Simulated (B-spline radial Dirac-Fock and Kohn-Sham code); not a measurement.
## Electron momentum distribution of Ac³⁹⁺: Compton profiles

System: Ac³⁹⁺, configuration [Kr] 4d10 4f4.

The run's input, task.json:

```json
{"items": [{
  "Z": 89,
  "q": 39,
  "cfg": [[1, 0, 2], [2, 0, 2], [2, 1, 6], [3, 0, 2], [3, 1, 6], [3, 2, 10], [4, 0, 2], [4, 1, 6], [4, 2, 10], [4, 3, 4]],
  "A": 227,
  "rrms": 5.6697,
  "do": ["scatter"],
  "s": [0.0, 0.05, 0.1, 0.15, 0.2, 0.25, 0.3, 0.35, 0.4, 0.45, 0.5, 0.6, 0.7, 0.8, 0.9, 1.0, 1.1, 1.2, 1.4, 1.6, 1.8, 2.0, 2.5, 3.0, 3.5, 4.0, 5.0, 6.0],
  "pz": [0, 0.1, 0.14, 0.21, 0.3, 0.43, 0.62, 0.89, 1.3, 1.8, 2.6, 3.8, 5.5, 7.9, 11.0, 16.0, 24.0, 34.0, 49.0, 70.0, 100.0],
  "hv_scatter": [1000, 2000, 5000, 17479.3, 50000, 100000, 200000, 500000]
}]}
```

Launch: `python xray_run.py task.json out`

Method: the impulse approximation on configuration-average Dirac-Fock orbitals. Computed with a radial B-spline solver. pz is in atomic units of momentum; subshell profiles are per electron, for a selection of subshells; open shells are spread over both j values by their weights.

```
  pz   J total  J 1s1/2   J 3d3/2   J 4p3/2   J 4f7/2
   0     2.180  0.00782    0.0252    0.0764    0.0432
0.62     2.173  0.00782    0.0252    0.0764    0.0432
0.89     2.165  0.00782    0.0252    0.0763    0.0432
 1.3     2.149  0.00782    0.0252    0.0760    0.0432
 1.8     2.119  0.00781    0.0252    0.0752    0.0432
 2.6     2.050  0.00781    0.0252    0.0717    0.0432
 3.8     1.897  0.00779    0.0252    0.0605    0.0430
 5.5     1.595  0.00775    0.0251    0.0370    0.0416
 7.9     1.139  0.00768    0.0245    0.0126    0.0347
  11    0.7318  0.00755    0.0223   0.00664    0.0208
  16    0.4173  0.00726    0.0159   0.00456   0.00617
  24    0.1936  0.00663   0.00637  0.000671  0.000713
  34   0.08493  0.00568   0.00160  0.000447  5.89e-05
  49   0.03181  0.00422  0.000211  0.000219  2.59e-06
  70   0.01173  0.00258  1.93e-05  4.81e-05    < 1e-6
 100  0.004170  0.00123  1.39e-06  6.72e-06    < 1e-6
```

J(0) = 2.180. The 4d5/2 subshell gives the largest part, 16 %.

Mean momentum ⟨p⟩ by subshell (a.u.): 1s1/2 105, 2s1/2 37.2, 2p1/2 48.4, 2p3/2 39.8, 3s1/2 18.7, 3p1/2 22.2, 3p3/2 19.6, 3d3/2 23.6, 3d5/2 22.8, 4s1/2 10.6, 4p1/2 11.9, 4p3/2 11.0, 4d3/2 12.4, 4d5/2 12.1, 4f5/2 13.5, 4f7/2 13.3.
